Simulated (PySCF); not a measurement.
**Ds¹⁰¹⁺: ionisation energy**

Ds¹⁰¹⁺ [He] 2s2 2p5 (2P) → Ds¹⁰²⁺ [He] 2s2 2p4 (3P), as a difference of total energies. Calculation: PySCF 2.14, in an uncontracted even-tempered set (17 s from 100 bohr⁻², ratio 2.2; 14 p from 130 bohr⁻², ratio 2.2; 5 d from 500 bohr⁻², ratio 2.4; 5 f from 760 bohr⁻², ratio 2.4; 4 g from 1100 bohr⁻², ratio 2.4); scalar relativity by spin-free X2C-1e. Correlated levels: nothing frozen; virtual orbitals above 40 to 60 times the deepest correlated orbital energy dropped. The calculations carry no spin-orbit coupling.

```json
{"method": "UHF", "ionisation energy (eV)": "40561.8"}
{"method": "LDA", "ionisation energy (eV)": "40549.4"}
{"method": "PBE", "ionisation energy (eV)": "40560.4"}
{"method": "PBE0", "ionisation energy (eV)": "40561.2"}
{"method": "r2SCAN", "ionisation energy (eV)": "40571.0"}
{"method": "MN15", "ionisation energy (eV)": "40571.6"}
{"method": "revPBE", "ionisation energy (eV)": "40559.4"}
{"method": "MP2 (all electrons)", "ionisation energy (eV)": "40564.1"}
{"method": "SCS-MP2 (all electrons)", "ionisation energy (eV)": "40564.1"}
```

Problem. How much does correlation contribute at MP2 (all electrons)?

Solution. 40564.1 − (40561.8) = 2.3 eV, measured against UHF.

Spin-orbit coupling is strong in these open shells (close to jj coupling). The scalar numbers leave it out and a first-order estimate fails, so it can dominate the gap to the real levels.

For this ion Breit and QED terms and the two-electron picture change, all absent here, outweigh the differences among the correlated methods.

For comparison: 37900 ± 500 eV (theoretical estimate listed by NIST; NIST Atomic Spectra Database, ionization energies).
